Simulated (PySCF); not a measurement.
Löwdin shares of the frontier orbitals

Species: C2H12Si3.
Z-matrix (Å and degrees, GFN2-xTB geometry), rows numbered from 1:
```
Si
C   1  1.9018
C   2  1.5364  1  115.63
Si  3  1.9036  2  113.06  1    72.33
Si  3  1.9080  2  109.98  1  -162.03
H   1  1.4659  2  108.23  3   170.82
H   1  1.4631  2  111.61  3   -69.13
H   1  1.4660  2  109.01  3    51.96
H   2  1.0929  1  109.71  3   123.98
H   2  1.0957  1  107.09  3  -121.90
H   3  1.0963  2  108.06  1   -46.08
H   4  1.4658  3  109.40  2    57.87
H   4  1.4654  3  111.23  2   -62.84
H   4  1.4645  3  109.11  2   177.64
H   5  1.4634  3  110.43  2   176.65
H   5  1.4644  3  109.92  2   -62.00
H   5  1.4677  3  108.90  2    56.86
```

The calculation used TDDFT CAM-B3LYP/def2-SVPD, vertical, gas phase, core orbitals frozen in the response (PySCF 2.14.0, density-fitted response routines).

Frontier orbitals with the atoms that hold most of them (Löwdin shares over 4%, at most four atoms; ? is withheld):

```
orbital  ε (eV)                              atoms
 LUMO+2    1.50   Si5 24%, Si1 17%, Si4 8%, H15 7%
 LUMO+1    1.32  Si4 18%, Si5 18%, Si1 14%, H13 9%
   LUMO       ?                                  ?
   HOMO   -9.17   C3 27%, C2 18%, Si5 15%, Si1 11%
 HOMO-1  -10.11                                  ?
 HOMO-2  -10.83  Si4 20%, H13 14%, Si1 12%, Si5 8%
 HOMO-3  -10.92  Si1 15%, Si4 14%, H14 11%, C2 11%
```

Task: Give the leading atoms of the LUMO.

Result: Si5 (bonded to C and 3 H) 17%; Si1 (bonded to C and 3 H) 17%; Si4 (bonded to C and 3 H) 13%; C2 (bonded to C, Si and 2 H) 7%. By element: silicon 46%, carbon 7% or more.

Task: Which atoms hold the HOMO-1, and with what shares?

Result: C3 (bonded to C, 2 Si and H) 27%; Si4 (bonded to C and 3 H) 15%; C2 (bonded to C, Si and 2 H) 14%; Si5 (bonded to C and 3 H) 7%. By element: carbon 41%, silicon 23% or more.

Task: What is the LUMO energy, and the HOMO–LUMO gap?

Result: ε(LUMO) = 0.89 eV; the gap is 10.06 eV (0.3697 hartree).

Task: The HOMO–LUMO gap is 10.06 eV. Where does the response calculation put the lowest singlet, and from which orbitals?

Result: S1 is at 7.09 eV (f = 0.0082), 2.97 eV below the gap, made of HOMO→LUMO (90%). 

Next come S2 at 7.69 eV (f 0.024), HOMO→LUMO+1 (31%), HOMO→LUMO+2 (20%), HOMO→LUMO+4 (17%); S3 at 7.74 eV (f 0.053), HOMO→LUMO+3 (35%), HOMO→LUMO+1 (27%), HOMO→LUMO+2 (20%); S4 at 8.00 eV (f 0.028), HOMO-1→LUMO (53%), HOMO→LUMO+5 (18%); S5 at 8.08 eV (f 0.0027), HOMO→LUMO+5 (49%), HOMO-1→LUMO (27%).

One conformer stands for the species.

Without π bonds the low states are Rydberg-like; a valence basis with one diffuse set may place them up to an eV too high.

Cost: the TDDFT CAM-B3LYP/def2-SVPD run behind this (17 atoms in its input) took 82 s of wall time on one thread of Arm Neoverse N1, with a peak memory of 0.96 GiB. The host was shared with other jobs, which can slow a run.
